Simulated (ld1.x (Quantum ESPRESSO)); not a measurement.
## mercury (Hg): RRKJ pseudisation with PBEsol, scalar-relativistic reference atom.

```json
{
 "Element": "mercury",
 "Generator": "ld1.x (Quantum ESPRESSO) 7.5",
 "Type": "norm-conserving RRKJ (Kleinman–Bylander form)",
 "Functional": "PBEsol",
 "Relativity": "scalar-relativistic",
 "Frozen core": "[Kr] 4d10 4f14",
 "Valence charge": "20",
 "Reference configuration": "5s2 5p6 5d10 6s1 6p0 (charge +1)",
 "Partial waves": "5s (bound): rc 1.40 bohr; 5p (bound): rc 1.75 bohr; 5d (bound): rc 2.10 bohr; 5f channel at 0.2 Ry: rc 1.70 bohr",
 "Local potential": "all-electron potential smoothed inside 1.15 bohr (lloc = -2)",
 "Core correction": "Bessel-smoothed model core inside 1.05 bohr"
}
```

Occupied shells without a wave of their own: 6s. They enter only through the test configuration that unscreens the potential, and ld1.x also counts them in the model core charge.

All-electron outer shells of the reference configuration (PBEsol, scalar-relativistic, ld1.x):

```json
{"shell": "4d", "level (eV)": "-357.65", "outermost node (bohr)": "0.20", "outermost maximum (bohr)": "0.40"}
{"shell": "5s", "level (eV)": "-127.34", "outermost node (bohr)": "0.47", "outermost maximum (bohr)": "0.82"}
{"shell": "4f", "level (eV)": "-105.02", "outermost node (bohr)": "–", "outermost maximum (bohr)": "0.37"}
{"shell": "5p", "level (eV)": "-75.65", "outermost node (bohr)": "0.51", "outermost maximum (bohr)": "0.93"}
{"shell": "5d", "level (eV)": "-18.88", "outermost node (bohr)": "0.55", "outermost maximum (bohr)": "1.17"}
{"shell": "6s", "level (eV)": "-14.76", "outermost node (bohr)": "1.08", "outermost maximum (bohr)": "2.13"}
{"shell": "6p", "level (eV)": "-7.38", "outermost node (bohr)": "1.27", "outermost maximum (bohr)": "2.84"}
```

What the tests gave:

| Property | Result |
| --- | --- |
| Cutoffs needed | 55 Ry and 90 Ry (the cutoffs (Ry, on a coarse ladder) from which the occupation-weighted sum of valence levels, in a spherical-Bessel basis at the reference potential, stays within 10 and 1 mRy of its value at 400 Ry) |
| Ghost test | no extra level below or beside the all-electron valence levels (s, p, d, f tested) (spherical-Bessel basis up to 400 Ry, 20 bohr box) |
| Largest excitation error | -1006 meV (all-electron minus pseudo) for 5s2 5p6 5d9 6s0 6p0, out of 7 test configurations |

The potential misses its own reference levels by up to 0.5 eV. ld1.x takes every shell without a wave as core, so the model core holds the 6s electrons as well and exchange and correlation see them twice. This cancels in the reference configuration, but the file is broken for other ones, and its errors say nothing about a proper core correction.

Generation and tests took about 3.4 s on one core of a shared server CPU.
